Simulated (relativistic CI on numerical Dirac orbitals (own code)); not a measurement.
Radial parameters of Ac⁶⁴⁺

These numbers are calculated, not measured: Dirac-Coulomb-Breit CI, orbitals from a KLI potential per configuration, QED by a radiative potential, unscaled Slater integrals (own radial code, finite nucleus).

Slater integrals F^k, G^k are unscaled and averaged over j, outside the closed core [Ne]; ζ comes from projecting the Hamiltonian with its Breit term on Σ l·s of the shell.

- 3s2.3p6.3d7: F^2(3d,3d) = 746700, F^4(3d,3d) = 482200, ζ(3d) = 537680 cm⁻¹; <r>(3d) = 0.1367, <r^2>(3d) = 0.02165 (bohr units).
- 3s2.3p5.3d8: ζ(3p) = 4.2993e+06, F^2(3d,3d) = 745910, F^4(3d,3d) = 481660, F^2(3p,3d) = 649240, G^1(3p,3d) = 692160, G^3(3p,3d) = 460810, ζ(3d) = 534450 cm⁻¹; <r>(3p) = 0.1509, <r^2>(3p) = 0.0265, <r>(3d) = 0.1368, <r^2>(3d) = 0.02169 (bohr units).
- 3s2.3p4.3d9: F^2(3p,3p) = 640530, ζ(3p) = 4.2981e+06, F^2(3p,3d) = 648870, G^1(3p,3d) = 692200, G^3(3p,3d) = 460710, ζ(3d) = 531230 cm⁻¹; <r>(3p) = 0.1509, <r^2>(3p) = 0.02653, <r>(3d) = 0.1369, <r^2>(3d) = 0.02174 (bohr units).

**Question.** Give the Racah parameters of the d shell in 3s2.3p6.3d7.

**Answer.** B = F²/49 − 5F⁴/441 = 9772 cm⁻¹ and C = 35F⁴/441 = 38270 cm⁻¹.

Averages of the first 10 configurations, taken without configuration mixing, which lowers the lowest level and can move excited configurations by several eV; other configurations of the list can lie among them:

```json
{"Configuration": "3s2.3p6.3d7", "Parity": "even", "States": "120", "Average energy above the lowest level (eV)": "215.6"}
{"Configuration": "3s2.3p5.3d8", "Parity": "odd", "States": "270", "Average energy above the lowest level (eV)": "1041.5"}
{"Configuration": "3s2.3p4.3d9", "Parity": "even", "States": "150", "Average energy above the lowest level (eV)": "1878.0"}
{"Configuration": "3s.3p6.3d8", "Parity": "even", "States": "90", "Average energy above the lowest level (eV)": "1894.1"}
{"Configuration": "3p6.3d9", "Parity": "even", "States": "10", "Average energy above the lowest level (eV)": "3586.8"}
{"Configuration": "3s.3p5.3d9", "Parity": "odd", "States": "120", "Average energy above the lowest level (eV)": "2717.9"}
{"Configuration": "3s2.3p6.3d6.4s", "Parity": "even", "States": "420", "Average energy above the lowest level (eV)": "2972.1"}
{"Configuration": "3s2.3p6.3d6.4p", "Parity": "odd", "States": "1260", "Average energy above the lowest level (eV)": "3297.2"}
{"Configuration": "3s2.3p4.3d8.4s", "Parity": "even", "States": "1350", "Average energy above the lowest level (eV)": "4610.8"}
{"Configuration": "3s2.3p6.3d6.4d", "Parity": "even", "States": "2100", "Average energy above the lowest level (eV)": "3615.1"}
```

Time and hardware: the run behind this took 1 s of wall time on one thread (processor not recorded).
